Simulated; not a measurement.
Start from `CSBCl` and change one element to get `C[Se]BCl`.

PBE0-D4/def2-TZVP geometries, multiplicity 1. Each molecule was computed in one conformer, which needn't be the lowest.

Scalar relativity is left out up to krypton.

| property | `CSBCl` |
| --- | --- |
| LUMO energy (ωB97M-V/def2-TZVPP) / eV | 0.92 |
| LUMO energy (PBE0/def2-TZVPP) / eV | -1.08 |
| HOMO–LUMO gap (PBE/def2-TZVPP) / eV | 4.58 |
| ideal-gas entropy at 298 K and 1 bar (rigid rotor, harmonic PBE0-D4/def2-TZVP) / J/(mol·K) | 323 |
| HOMO energy (ωB97M-V/def2-TZVPP) / eV | -9.85 |
| size of the dipole moment (PBE/def2-TZVPP) / D | 2.44 |

What does the change do to each property? (Best estimate.)

The program gave:
| property | `C[Se]BCl` | shift |
| --- | --- | --- |
| LUMO energy (ωB97M-V/def2-TZVPP) / eV | 0.74 | -0.18 |
| LUMO energy (PBE0/def2-TZVPP) / eV | -1.22 | -0.14 |
| HOMO–LUMO gap (PBE/def2-TZVPP) / eV | 4.14 | -0.44 |
| ideal-gas entropy at 298 K and 1 bar (rigid rotor, harmonic PBE0-D4/def2-TZVP) / J/(mol·K) | 337 | 14 |
| HOMO energy (ωB97M-V/def2-TZVPP) / eV | -9.40 | 0.45 |
| size of the dipole moment (PBE/def2-TZVPP) / D | 2.24 | -0.20 |

With PBE0 the HOMO rises by 0.41 eV and the LUMO falls by 0.14 eV, so the gap narrows by about 0.55 eV. PBE moves the HOMO by 0.32 eV and ωB97M-V by 0.45 eV. Dipoles are sizes alone; their direction can turn.

Spin–orbit coupling is left out; it splits and shifts lone-pair levels of the heavy atoms by tenths of an eV.

Positive LUMOs are unbound, so they and the gaps depend on the basis.

Wall times of runs on species here (8 atoms): PBE0-D4/def2-TZVPP single point (2 runs), 2.4 to 3.7 s each; B97M-V/def2-TZVPP single point (2 runs), 7 to 11 s each; wB97M-V/def2-TZVPP single point (2 runs), 8.5 to 18 s each; PBE0-D4/def2-TZVP relaxation (2 runs), 47 to 76 s each; PBE0-D4/def2-TZVP vibrational analysis (2 runs), 91 s to 2 min each. They ran on 2 to 4 threads of Arm Neoverse V1 (where recorded). Some hosts were shared, and the program was a development build.
